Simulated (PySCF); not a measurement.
These 4 structures share the formula C10H14. Level of theory: PBE0-D3(BJ)/def2-SVP geometry optimisation, gas phase (PySCF). Energies are electronic, without zero-point or thermal terms, for one conformer each. No frequencies were run at this level. Point groups hold within 0.08 Å.

Question: Rank from lowest to highest electronic energy at this level (kJ/mol).
A. `[CH2:1]=[C:2]([CH3:3])[C:4]1=[CH:5][C@@H:6]2[C@H:7]([CH3:8])[C@@H:9]2[CH2:10]1` with C1–C2–C4–C5 179°
B. `[CH3:1]/[CH:2]=[CH:3]/[CH:4]=[CH:5]\[C:6]#[C:7][CH:8]([CH3:9])[CH3:10]` with C2–C3–C4–C5 180°
C. `[CH3:1][CH2:2][c:3]1[cH:4][cH:5][cH:6][c:7]([CH2:8][CH3:9])[cH:10]1` with C1–C2–C3–C4 90°, C6–C7–C8–C9 91°
D. `[CH:1]#[C:2]/[C:3]1=[CH:4]\[CH2:5][CH2:6][CH2:7][CH2:8][CH2:9][CH2:10]1` with C3–C4–C5–C6 -88°, C4–C5–C6–C7 48°, C5–C6–C7–C8 -80°, C6–C7–C8–C9 113°

Answer: C (0.0), A (170.8), B (292.4), D (300.0).

As drawn, the lowest has an aromatic ring, which the highest lacks; the highest has a C≡C bond and a C=C bond outside aromatic rings, which the lowest lacks. Neighbours about 10 kJ/mol apart or less (C/C=C/C=C\C#CC(C)C and C#C/C1=C\CCCCCC1) can change places with a better method, another conformer or zero-point energy.

| SMILES | E (Eh) | E rel (kJ/mol) | dipole (D) | point group | A, B, C (MHz) |
| --- | --- | --- | --- | --- | --- |
| CCc1cccc(CC)c1 | -388.77997 | 0.0 | 0.34 | C2 | 2277, 825.9, 666.3 |
| C=C(C)C1=C[C@@H]2[C@H](C)[C@@H]2C1 | -388.71493 | 170.8 | 0.41 | C1 | 2542, 897.4, 848.8 |
| C/C=C/C=C\C#CC(C)C | -388.66862 | 292.4 | 0.90 | C1 | 2136, 513.6, 426.6 |
| C#C/C1=C\CCCCCC1 | -388.66572 | 300.0 | 1.07 | C1 | 1567, 1363, 1015 |

Cost: 4 timed runs behind this (PBE0-D3(BJ)/def2-SVP geometry optimisation; inputs of 24 atoms) took 1.9 to 3.1 min of wall time each, on one thread of Arm Neoverse V2 or Intel Xeon 6975P-C (where recorded). Some hosts were shared, so the times are rough.
